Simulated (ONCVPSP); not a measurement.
## PBE ONCV dataset for Pu (Z = 94), scalar-relativistic all-electron reference.

```json
{
 "Element": "plutonium (Pu)",
 "Generator": "ONCVPSP 4.0.1",
 "Type": "optimised norm-conserving Vanderbilt (ONCV)",
 "Functional": "PBE",
 "Relativity": "scalar-relativistic",
 "Frozen core": "[Xe] 4f14 5d10",
 "Valence charge": "16",
 "Reference configuration": "5f6 6s2 6p6 7s2",
 "Partial waves": "6s+7s: rc 2.45 bohr, ncon 3, nbas 7, qcut 4.5 1/bohr, 2 projectors; 6p: rc 2.85 bohr, ncon 4, nbas 8, qcut 3.8 1/bohr, 3 projectors, debl 2.9 Ha; d scattering state at 0.33 Ha: rc 3.00 bohr, ncon 4, nbas 8, qcut 3.7 1/bohr, 2 projectors, debl 2.5 Ha; 5f: rc 1.50 bohr, ncon 3, nbas 8, qcut 9.9 1/bohr, 3 projectors, debl 2 Ha",
 "Local potential": "polynomial inside 1.10 bohr (lpopt 5, dvloc0 0 Ha)",
 "Core correction": "Teter function, fcfact 5, rcfact 1.75"
}
```

In the d channel the program set the typed energies aside and used 0.050, 2.550 Ha.

Poles of the logarithmic derivatives, all-electron (AE) and pseudo (PS). s: poles at -1.7, 2.7 (AE) and -1.7, 2.5 (PS) Ha. p: poles at -0.7, 2.4 (AE) and -0.7, 2.4 (PS) Ha. d: poles at 0.5, 3.4 (AE) and 0.5, 3.4 (PS) Ha. f: poles at 1.2 (AE) and 1.2 (PS) Ha. Test radii: s 2.48, p 2.90, d 3.04, f 1.52 bohr.

- Cutoffs needed: 41 Ha and 47 Ha (the cutoffs (Ha) at which the residual kinetic energy of the hardest occupied pseudo-wave falls to 1 and 0.1 mHa per electron)
- Ghost test: ghosts flagged at negative energy: s at -212.9 eV; GHOST(+) flagged for p at 45.0 eV, d at 69.0 eV; a true bound ghost makes a file unfit for plane-wave use
- Configuration tests: 1 of 4 tests not solved or not reliable
- rms error of d²Exc/dni dnj: 5.29 mHa without and 3.90 mHa with the model core

Run time: the ONCVPSP run behind this took 7.8 s (wall time) on one thread (processor not recorded).
